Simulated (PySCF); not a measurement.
Al2(mu-OMe)2(OH)4 (C2H10Al2O6), SMILES C[O][Al]([OH])[OH].C[O][Al]([OH])[OH] (of the two monomers; the molecule is their bridged dimer), neutral, multiplicity 1.

The structure is a stationary point at B3LYP-D3(BJ)/def2-SVP. The isomer is the one that the SMILES or the coordinates give; other isomers of the formula were not compared. One conformer was computed; it need not be the lowest.

Two levels are set side by side: TDDFT-PBE/def2-SVP (PySCF) and TDDFT-B3LYP/def2-SVP (PySCF). Vertical, same geometry. The lowest singlet is HOMO→LUMO 100 % with PBE and HOMO→LUMO 94 % with the other functional; states are paired by order. Differences are taken from unrounded values.

| quantity | TDDFT-B3LYP |
|---|---|
| lowest singlet excitation (eV) | 6.89 |
| lowest triplet excitation (TDA) (eV) | 6.63 |
| first bright state (f over 0.05) (eV) | 7.59 |
| its oscillator strength | 0.19 |

### Question
What does TDDFT-PBE give, and how far is it from TDDFT-B3LYP? (Estimate from the structure and the level; the computed values follow.)

### Answer

```tsv
quantity	TDDFT-PBE	TDDFT-PBE minus TDDFT-B3LYP
lowest singlet excitation (eV)	5.89	-1.00
lowest triplet excitation (TDA) (eV)	5.76	-0.86
first bright state (f over 0.05) (eV)	6.54	-1.05
its oscillator strength	0.07	-0.11
```

A lower first singlet is the usual sign of a functional without exact exchange. Differences between two approximate levels are no errors against the true value.
